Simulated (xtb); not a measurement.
xtb input (GFN1-xTB):

```bash
xtb mol.xyz --gfn 1 --sp --chrg 1 --uhf 0
```
mol.xyz:
```
7

N     -1.11030711     0.16665959    -0.15104767
C      0.45712151     0.32590879    -0.04544197
O      1.08125206    -0.60514346     0.26790685
H     -1.35273715    -0.80107113     0.08990419
H     -1.59255276     0.80418571     0.49305279
H      0.76560723     1.34681413    -0.29461894
H     -1.44091304     0.36914904    -1.10160728
```

Output:

```
           -------------------------------------------------
          |                Calculation Setup                |
           -------------------------------------------------

           -------------------------------------------------
          |                 G F N 1 - x T B                 |
           -------------------------------------------------

        Reference                      10.1021/acs.jctc.7b00118
      * Hamiltonian:
        H0-scaling (s, p, d)           1.850000    2.250000    2.000000
        zeta-weighting                 0.000000
      * Dispersion:
        s8                             2.400000
        a1                             0.630000
        a2                             5.000000
        s9                             0.000000
      * Repulsion:
        kExp                           1.500000
        rExp                           1.000000
      * Coulomb:
        alpha                          2.000000
        third order                    atomic
        anisotropic                    false
      * Halogen bond correction:
        rad-scale                      1.300000
        damping                        0.440000

          ...................................................
          :                      SETUP                      :
          :.................................................:
          :  # basis functions                  20          :
          :  # atomic orbitals                  20          :
          :  # shells                           14          :
          :  # electrons                        18          :
          :  # halogen bonds                     0          :
          :  max. iterations                   250          :
          :  Hamiltonian                  GFN1-xTB          :
          :  restarted?                      false          :
          :  GBSA solvation                  false          :
          :  PC potential                    false          :
          :  electronic temp.          300.0000000     K    :
          :  accuracy                    1.0000000          :
          :  -> integral cutoff          0.2500000E+02      :
          :  -> integral neglect         0.1000000E-07      :
          :  -> SCF convergence          0.1000000E-05 Eh   :
          :  -> wf. convergence          0.2000000E-04 e    :
          :  Broyden damping             0.4000000          :
          :  net charge                          1          :
          :  unpaired electrons                  0          :
          ...................................................

 iter      E             dE          RMSdq      gap      omega  full diag
   1    -11.6944753 -0.116945E+02  0.618E+00    5.49       0.0  T
   2    -11.7804991 -0.860238E-01  0.366E+00    4.79       1.0  T
   3    -11.7864450 -0.594593E-02  0.195E+00    5.27       1.0  T
   4    -11.7891811 -0.273605E-02  0.357E-01    5.05       1.0  T
   5    -11.7895864 -0.405365E-03  0.443E-02    5.10       1.0  T
   6    -11.7895979 -0.114892E-04  0.169E-02    5.09       2.2  T
   7    -11.7896003 -0.233788E-05  0.149E-03    5.09      25.3  T
   8    -11.7896003 -0.128248E-07  0.224E-04    5.09     168.6  T
   9    -11.7896003 -0.873523E-10  0.155E-04    5.09     243.9  T
  10    -11.7896003 -0.142087E-09  0.465E-06    5.09    8126.3  T

   *** convergence criteria satisfied after 10 iterations ***

         #    Occupation            Energy/Eh            Energy/eV
      -------------------------------------------------------------
         1        2.0000           -1.1030722             -30.0161
       ...           ...                  ...                  ...
         3        2.0000           -0.9304941             -25.3200
         4        2.0000           -0.9027195             -24.5642
         5        2.0000           -0.8929453             -24.2983
         6        2.0000           -0.8721337             -23.7320
         7        2.0000           -0.8520719             -23.1861
         8        2.0000           -0.8345275             -22.7086
         9        2.0000           -0.7425192             -20.2050 (HOMO)
        10                         -0.5553826             -15.1127 (LUMO)
        11                         -0.4290793             -11.6758
        12                         -0.3739906             -10.1768
        13                         -0.3531740              -9.6104
        14                         -0.3519322              -9.5766
       ...                                ...                  ...
        20                          0.5773049              15.7093
      -------------------------------------------------------------
                  HL-Gap            0.1871366 Eh            5.0922 eV
             Fermi-level           -0.6489509 Eh          -17.6589 eV

 SCC (total)                   0 d,  0 h,  0 min,  0.003 sec
 SCC setup                      ...        0 min,  0.000 sec (  2.443%)
 Dispersion                     ...        0 min,  0.000 sec (  1.378%)
 classical contributions        ...        0 min,  0.000 sec (  0.659%)
 integral evaluation            ...        0 min,  0.001 sec ( 28.962%)
 iterations                     ...        0 min,  0.001 sec ( 31.224%)
 molecular gradient             ...        0 min,  0.001 sec ( 32.436%)
 printout                       ...        0 min,  0.000 sec (  2.643%)

         :::::::::::::::::::::::::::::::::::::::::::::::::::::
         ::                     SUMMARY                     ::
         :::::::::::::::::::::::::::::::::::::::::::::::::::::
         :: total energy             -11.666933744667 Eh    ::
         :: gradient norm              0.020317717370 Eh/a0 ::
         :: HOMO-LUMO gap              5.092246290415 eV    ::
         ::.................................................::
         :: SCC energy               -11.789600286112 Eh    ::
         :: -> electrostatic           0.181046265449 Eh    ::
         :: repulsion energy           0.123964483125 Eh    ::
         :: dispersion energy         -0.001297941681 Eh    ::
         :: halogen bond corr.         0.000000000000 Eh    ::
         :: add. restraining           0.000000000000 Eh    ::
         :: total charge               1.000000000000 e     ::
         :::::::::::::::::::::::::::::::::::::::::::::::::::::

           -------------------------------------------------
          |                Property Printout                |
           -------------------------------------------------

    * Orbital Energies and Occupations

         #    Occupation            Energy/Eh            Energy/eV
      -------------------------------------------------------------
         1        2.0000           -1.1030722             -30.0161
         2        2.0000           -1.0754255             -29.2638
         3        2.0000           -0.9304941             -25.3200
         4        2.0000           -0.9027195             -24.5642
         5        2.0000           -0.8929453             -24.2983
         6        2.0000           -0.8721337             -23.7320
         7        2.0000           -0.8520719             -23.1861
         8        2.0000           -0.8345275             -22.7086
         9        2.0000           -0.7425192             -20.2050 (HOMO)
        10                         -0.5553826             -15.1127 (LUMO)
        11                         -0.4290793             -11.6758
        12                         -0.3739906             -10.1768
        13                         -0.3531740              -9.6104
        14                         -0.3519322              -9.5766
        15                         -0.3304679              -8.9925
        16                         -0.0773509              -2.1048
Note: The following floating-point exceptions are signalling: IEEE_DENORMAL
normal termination of xtb
        17                         -0.0716515              -1.9497
        18                          0.0169203               0.4604
        19                          0.3175962               8.6422
        20                          0.5773049              15.7093
      -------------------------------------------------------------
                  HL-Gap            0.1871366 Eh            5.0922 eV
             Fermi-level           -0.6489509 Eh          -17.6589 eV

  Mulliken/CM5 charges         n(s)   n(p)   n(d)
     1N    -0.28021 -0.86231   1.474  3.806  0.000
     2C     0.51377  0.53881   1.050  2.436  0.000
     3O    -0.29714 -0.35255   1.703  4.595  0.000
     4H     0.31724  0.50133   0.683  0.000  0.000
     5H     0.30878  0.48925   0.691  0.000  0.000
     6H     0.12877  0.19622   0.871  0.000  0.000
     7H     0.30878  0.48925   0.691  0.000  0.000

Wiberg/Mayer (AO) data.
largest (>0.10) Wiberg bond orders for each atom

 ---------------------------------------------------------------------------
     #   Z sym  total        # sym  WBO       # sym  WBO       # sym  WBO
 ---------------------------------------------------------------------------
     1   7 N    3.555 --     7 H    0.887     5 H    0.887     4 H    0.884
                             2 C    0.789
     2   6 C    3.797 --     3 O    2.062     6 H    0.931     1 N    0.789
     3   8 O    2.220 --     2 C    2.062
     4   1 H    0.904 --     1 N    0.884
     5   1 H    0.906 --     1 N    0.887
     6   1 H    0.985 --     2 C    0.931
     7   1 H    0.906 --     1 N    0.887
 ---------------------------------------------------------------------------

Topologies differ in total number of bonds
Writing topology from bond orders to xtbtopo.mol

 dipole moment from electron density (au)
     X       Y       Z
  -2.3359   1.2725  -0.5693  total (Debye):    6.914

           -------------------------------------------------
          | TOTAL ENERGY              -11.666933744667 Eh   |
          | GRADIENT NORM               0.020317717370 Eh/α |
          | HOMO-LUMO GAP               5.092246290415 eV   |
           -------------------------------------------------

------------------------------------------------------------------------
------------------------------------------------------------------------
 total:
 SCF:
```
